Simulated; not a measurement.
System: BNH₂F, charge 0, doublet. BNH2F (SMILES [NH]BF, doublet).
B3LYP-D3(BJ)/def2-TZVP minimum from the program:
```xyz
5

B     -0.3380     0.0907    -0.2603
F      0.1698     1.0668     0.4915
H     -1.2966     0.3183    -0.9451
N      0.1203    -1.2294    -0.1846
H      0.6159    -1.7671    -0.8846
```
Charge 0, spin multiplicity 2.

Atomisation energy term by term, kcal/mol (programs: the program). Open shells are spin-unrestricted; no spin-orbit coupling. Correlated methods leave the cores frozen. Rows without X2C or -DK are non-relativistic. CBS(X,Y): correlation extrapolated as X^-3, Hartree-Fock from the larger set. A bracket is a step between two methods taken in the basis named. '+ core + X2C': CCSD(T) terms for core correlation (cc-pwCVTZ) and scalar relativity (cc-pVTZ-DK). Where a partner has so few electrons that a lower coupled-cluster level is exact, that level stands in.

```tsv
term	basis	kcal/mol
Hartree-Fock	cc-pVQZ	318.14
CCSD correlation	CBS(cc-pVTZ,cc-pVQZ)	105.88
(T)	CBS(cc-pVTZ,cc-pVQZ)	7.21
CCSDT(Q) - CCSD(T)	cc-pVDZ	0.60
core correlation	cc-pwCVTZ	1.92
scalar relativity	X2C, cc-pVTZ-DK	-0.47
minus zero-point energy	B3LYP-D3(BJ)/def2-TZVP, harmonic	-16.91
sum: D0		416.4
```
